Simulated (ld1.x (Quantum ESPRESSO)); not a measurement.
## Logarithmic derivatives: erbium, TM

```
Element                 : erbium
Generator               : ld1.x (Quantum ESPRESSO) 7.5
Type                    : norm-conserving Troullier–Martins (Kleinman–Bylander form)
Functional              : BLYP
Relativity              : fully relativistic
Frozen core             : [Xe]
Valence charge          : 14
Reference configuration : 4f12 5d0 6s2 6p0
Partial waves           : 6s (bound): rc 2.95 bohr; 6p (bound, empty): rc 3.45 bohr; 5d (bound, empty): rc 3.10 bohr; 4f (bound): rc 1.35 bohr
Local potential         : all-electron potential smoothed inside 2.15 bohr (lloc = -2)
Core correction         : Bessel-smoothed model core inside 1.25 bohr
```

Open shells are filled in proportion to 2j + 1 (rel_dist='average').

The phase is arctan(r·u′/u) with u = r·R(r), unwrapped; energies in Ry, scanned from -2 to 5 Ry. A pole is an energy at which the radial function vanishes at the test radius. The pseudo phase is shifted by a multiple of π to meet the all-electron one at the reference energy, and phase errors are pseudo minus all-electron; the curves can meet again beyond the range given. Levels narrower than the energy grid can be missing from the lists of poles.

**Question.** For each channel, where are the poles, and over which energies does the pseudopotential scatter like the atom?

**Answer.**

```csv
channel,radius (bohr),reference energy (Ry),"poles, all-electron","poles, pseudo",unbroken range about the reference energy with phases within 0.05 rad,phase error 1 Ry above the reference energy (rad)
s,3.76,-0.27,"0.64, 4.90","0.68, 4.35",below 2.5,+0.012
p1/2,3.76,-0.09,1.33,"0.71, 1.96",below 0.2,-0.915
p3/2,3.76,-0.07,"-1.79, 1.55","0.46, 2.10",-1.6 to 0.1,-2.901
d3/2,3.76,-0.07,"0.25, 3.08","0.25, 3.18",below 1.2,+0.010
d5/2,3.76,-0.05,"0.29, 3.15","0.29, 3.24",below 1.3,+0.008
f5/2,3.76,-0.26,"-0.24, 2.18","-0.24, 2.33",below 0.8,+0.034
f7/2,3.76,-0.18,"-0.17, 2.19","-0.17, 2.34",below 0.8,+0.051
```

Note: ghost state, extra bound levels that the all-electron valence spectrum of the same l lacks: s at -3.4 eV. A true bound ghost makes a file unfit for plane-wave use.

Phases in the d5/2 channel:

| E (Ry) | all-electron | pseudo |
| --- | --- | --- |
| -2.00 | 1.380 | 1.380 |
| -1.52 | 1.351 | 1.351 |
| -1.04 | 1.299 | 1.299 |
| -0.56 | 1.169 | 1.169 |
| -0.08 | -0.337 | -0.337 |
| 0.40 | -1.648 | -1.647 |
| 0.88 | -1.899 | -1.893 |
| 1.36 | -2.715 | -2.642 |
| 1.84 | -4.291 | -4.255 |
| 2.32 | -4.566 | -4.552 |
| 2.80 | -4.666 | -4.656 |
| 3.28 | -4.728 | -4.717 |
| 3.76 | -4.783 | -4.768 |
| 4.24 | -4.851 | -4.825 |
| 4.72 | -4.986 | -4.918 |

Timing: the calculation behind this took 10 s of wall time on one thread (processor not recorded).
